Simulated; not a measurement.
Ideal-gas functions of H4INO2Si (`N[Si](O)(O)I`) at 298.15 K and 1 bar, from a frequency run at PBE0-D4/def2-TZVP.

Molar mass 205.03 g/mol, point group C1 (symmetry number 1), electronic degeneracy 1, moments of inertia 129.612, 448.117, 454.325 u Å². Harmonic wavenumbers (cm⁻¹, unscaled): 155, 170, 223, 229, 260, 292, 327, 393, 410, 462, 792, 813, 852, 880, 958, 997, 1579, 3609, 3705, 3888, 3924.

Use S(trans) = R[1.5 ln M + 2.5 ln T − 1.1517]; rotational temperatures θ = 24.2544 K / I; S(rot) = R[ln(√π/σ · √(T³/θAθBθC)) + 1.5]; for each mode x = 1.438777 ν̃/T, S = R[x/(eˣ − 1) − ln(1 − e⁻ˣ)] and H = RT x/(eˣ − 1); 1 cm⁻¹ = 0.0119627 kJ/mol; R = 8.31446 J/(mol·K).

By hand: the entropy, in J/(mol·K).

Translation 175.2. Rotation: θ = 0.1871, 0.0541, 0.0534 K, giving 119.6. Vibration, mode by mode: 10.92, 10.19, 8.09, 7.89, 6.95, 6.12, 5.33, 4.14, 3.88, 3.18, 0.90, 0.82, 0.71, 0.63, 0.46, 0.40, 0.04, 0.00, 0.00, 0.00, 0.00, in all 70.7. Electronic 0.0. Sum 365.5 J/(mol·K).

By hand: H − E and G − E in kJ/mol, counted from the electronic energy.

Zero-point energy ½ × 24918 × 0.0119627 = 149.0; thermal vibration 12.6; translation, rotation and pV give 4 RT = 9.9. H − E = 171.5 kJ/mol, and G − E = 171.5 − 298.15 × 365.5/1000 = 62.5 kJ/mol.

Vibration gives 19 % of the entropy. The sum counts one conformer and one mirror image; others add a mixing term.

Wall times of runs on this molecule (9 atoms): PBE0-D4/def2-TZVP relaxation, 31 s; PBE0-D4/def2-TZVP vibrational analysis, 2 min. They ran on 4 threads of Arm Neoverse V2. The hosts were shared, so the times are rough. The program was a development build.
